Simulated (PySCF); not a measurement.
Choosing a molecule for a target property.

Each SMILES stands for a single optimised conformer of the isolated species, non-relativistic unless stated; the electronic structure was computed with PySCF and density fitting.

Dipoles, sizes and rotational constants follow the conformer. The torsions of the flexible species, by atom-mapped SMILES:
- `[N:1]#[C:2][CH2:3][Si@@H:4]([Cl:5])[CH2:6][Cl:7]`: C2–C3–Si4–Cl5 -178°, C3–Si4–C6–Cl7 -55°
- `[CH2:1]=[CH:2][C@@H:3]1[CH2:4][Si@@H:5]([OH:6])[SiH2:7]1`: C1–C2–C3–C4 -138°, H–O6–Si5–C4 47°
- `[OH:1][CH2:2][CH2:3][C:4]1=[CH:5][SiH2:6][SiH2:7]1`: O1–C2–C3–C4 -65°, C2–C3–C4–C5 95°, H–O1–C2–C3 45°

The conformers of `C1CC12C[SiH2]O[SiH2]2` aren't listed.

**Question.** Wanted: lowest singlet excitation between 5.6 eV and 6.9 eV (TDDFT CAM-B3LYP/def2-SVPD) and lowest triplet excitation (Tamm–Dancoff) above 5 eV (TDA CAM-B3LYP/def2-SVPD), at GFN2-xTB geometries. Which candidate meets both?
A. `N#CC[Si@@H](Cl)CCl`
B. `OCCC1=C[SiH2][SiH2]1`
C. `C1[C@@H](C=C)[SiH2][Si@@H]1O`
D. `[SiH2]1C2(C[SiH2]O1)CC2`

**Answer.** A. Computed values:
| species | lowest singlet excitation | lowest triplet excitation (Tamm–Dancoff) |
| --- | --- | --- |
| C1[C@@H](C=C)[SiH2][Si@@H]1O | 5.28 eV | 4.22 eV |
| OCCC1=C[SiH2][SiH2]1 | 5.94 eV | 4.35 eV |
| N#CC[Si@@H](Cl)CCl | 6.79 eV | 6.10 eV |
| [SiH2]1C2(C[SiH2]O1)CC2 | 6.98 eV | 6.72 eV |

Timing: 4 timed runs behind this (TDDFT CAM-B3LYP/def2-SVPD; inputs of 12 to 17 atoms) took 67 s to 2.1 min of wall time each, on one thread of various Arm Neoverse and Intel Xeon processors. The hosts were shared with other jobs, which can slow a run.
